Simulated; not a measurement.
Results of a calculation; reference values are marked as such.
Fr9+, configuration [Xe] 4f14 5d10.

Code: a radial shooting solver on a logarithmic mesh with Libxc functionals. Model: non-relativistic Kohn-Sham, LDA (Slater exchange, Perdew-Wang correlation), spin-unpolarised, spherical densities, point nucleus; relativity is left out, which matters for an element this heavy.

Energy parts (eV):
part                       energy
total                  -610947.93
kinetic                 610772.49
electron-nucleus      -1442489.62
Hartree                 231246.60
exchange-correlation    -10477.40

Orbitals (lengths in bohr, moments of r in powers of bohr; r(max) is where P^2 peaks):
| orbital | occ. | eigenvalue (eV) | r(max) | <r> |
|---|---|---|---|---|
| 1s | 2 | -89457.92 | 0.01155 | 0.01740 |
| 2s | 2 | -15400.16 | 0.06260 | 0.07297 |
| 2p | 6 | -14874.68 | 0.04846 | 0.06156 |
| 3s | 2 | -3868.256 | 0.1699 | 0.1826 |
| 3p | 6 | -3613.805 | 0.1593 | 0.1734 |
| 3d | 10 | -3137.054 | 0.1244 | 0.1506 |
| 4s | 2 | -1007.731 | 0.3736 | 0.3943 |
| 4p | 6 | -893.0873 | 0.3709 | 0.3950 |
| 4d | 10 | -679.8497 | 0.3596 | 0.3944 |
| 4f | 14 | -386.9858 | 0.3098 | 0.3892 |
| 5s | 2 | -288.2930 | 0.7855 | 0.8343 |
| 5p | 6 | -246.1338 | 0.8156 | 0.8764 |
| 5d | 10 | -173.7535 | 0.8957 | 0.9923 |

The highest occupied level is 5d at -173.75 eV. For comparison, the ionisation energy in NIST's Atomic Spectra Database is 179 eV (theoretical). In exact Kohn-Sham theory the highest level is minus the ionisation energy, but local and semilocal functionals leave it too shallow, through self-interaction and a potential that decays too fast; potentials with the right tail come closer.

The calculation behind this took 0.17 s of wall time on one thread (processor not recorded).
